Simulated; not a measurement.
Species: the mercury ion Hg4+. Configuration: [Kr] 4d10 4f14 5s1 5p6 5d8 5f1 (not the ground configuration).

Calculated with a radial shooting solver on a logarithmic mesh with Libxc functionals: Dirac Kohn-Sham, exchange-only LDA, spin-unpolarised, spherical densities, finite nucleus; open shells fill j = l - 1/2 first; Fermi nuclear charge, rms radius 5.4648 fm.

Energy parts (eV):
| part | energy |
|---|---|
| total | -534121.25 |
| kinetic | 615730.43 |
| electron-nucleus | -1343135.13 |
| Hartree | 202866.19 |
| exchange | -9582.74 |

Orbitals (lengths in bohr, moments of r in powers of bohr; r(max) is where P^2 peaks):
1s1/2: occ. 2; eigenvalue (eV) -82991.50; <r^4> 4.007e-07; <1/r> 97.42; r(max) 0.01023
2s1/2: occ. 2; eigenvalue (eV) -14749.54; <r^4> 0.00005803; <1/r> 24.00; r(max) 0.05941
2p1/2: occ. 2; eigenvalue (eV) -14163.28; <r^4> 0.00003434; <1/r> 23.97; r(max) 0.04362
2p3/2: occ. 4; eigenvalue (eV) -12217.75; <r^4> 0.00005389; <1/r> 19.41; r(max) 0.05112
3s1/2: occ. 2; eigenvalue (eV) -3545.738; <r^4> 0.002107; <1/r> 8.806; r(max) 0.1672
3p1/2: occ. 2; eigenvalue (eV) -3279.840; <r^4> 0.001830; <1/r> 8.726; r(max) 0.1558
3p3/2: occ. 4; eigenvalue (eV) -2849.006; <r^4> 0.002551; <1/r> 7.533; r(max) 0.1711
3d3/2: occ. 4; eigenvalue (eV) -2405.183; <r^4> 0.001684; <1/r> 7.434; r(max) 0.1330
3d5/2: occ. 6; eigenvalue (eV) -2312.778; <r^4> 0.001861; <1/r> 7.164; r(max) 0.1371
4s1/2: occ. 2; eigenvalue (eV) -826.1260; <r^4> 0.04697; <1/r> 3.734; r(max) 0.3764
4p1/2: occ. 2; eigenvalue (eV) -711.9266; <r^4> 0.04984; <1/r> 3.628; r(max) 0.3742
4p3/2: occ. 4; eigenvalue (eV) -607.6069; <r^4> 0.06880; <1/r> 3.211; r(max) 0.4055
4d3/2: occ. 4; eigenvalue (eV) -420.0448; <r^4> 0.08105; <1/r> 3.013; r(max) 0.3976
4d5/2: occ. 6; eigenvalue (eV) -400.5780; <r^4> 0.08928; <1/r> 2.917; r(max) 0.4072
4f5/2: occ. 6; eigenvalue (eV) -158.7796; <r^4> 0.1495; <1/r> 2.560; r(max) 0.3635
4f7/2: occ. 8; eigenvalue (eV) -154.5613; <r^4> 0.1579; <1/r> 2.523; r(max) 0.3681
5s1/2: occ. 1; eigenvalue (eV) -176.1311; <r^4> 1.134; <1/r> 1.547; r(max) 0.8240
5p1/2: occ. 2; eigenvalue (eV) -137.5769; <r^4> 1.534; <1/r> 1.430; r(max) 0.8655
5p3/2: occ. 4; eigenvalue (eV) -118.1055; <r^4> 2.181; <1/r> 1.282; r(max) 0.9414
5d3/2: occ. 4; eigenvalue (eV) -63.9573; <r^4> 5.579; <1/r> 1.022; r(max) 1.095
5d5/2: occ. 4; eigenvalue (eV) -61.5252; <r^4> 6.234; <1/r> 0.9904; r(max) 1.125
5f5/2: occ. 1; eigenvalue (eV) -20.0671; <r^4> 135.6; <1/r> 0.4480; r(max) 2.312
5f7/2: occ. 0; eigenvalue (eV) -19.9800; <r^4> 139.0; <1/r> 0.4438; r(max) 2.336
6s1/2: occ. 0; eigenvalue (eV) -48.4613; <r^4> 31.45; <1/r> 0.6306; r(max) 1.891
6p1/2: occ. 0; eigenvalue (eV) -38.5978; <r^4> 51.71; <1/r> 0.5547; r(max) 2.116
6p3/2: occ. 0; eigenvalue (eV) -35.4325; <r^4> 69.35; <1/r> 0.5105; r(max) 2.296
6d3/2: occ. 0; eigenvalue (eV) -22.9751; <r^4> 213.6; <1/r> 0.3871; r(max) 3.056
6d5/2: occ. 0; eigenvalue (eV) -22.5876; <r^4> 228.6; <1/r> 0.3805; r(max) 3.121
6f5/2: occ. 0; eigenvalue (eV) -11.6612; <r^4> 1905; <1/r> 0.2503; r(max) 5.706
6f7/2: occ. 0; eigenvalue (eV) -11.6172; <r^4> 1938; <1/r> 0.2487; r(max) 5.734

The highest occupied level is 5f5/2 at -20.067 eV. The configuration is held as typed, so some empty levels lie below it. The electron density at the nucleus is 2.312e+06 e/bohr^3. The density falls to 0.001 e/bohr^3 at r = 3.85 bohr. Summed over all electrons, <r^2> = 40.66 bohr^2, which gives a Langevin (diamagnetic) susceptibility term of -32.2 x 10^-6 cm^3/mol.

Time and hardware: the calculation behind this needed 0.17 s of wall time on one thread (processor not recorded).
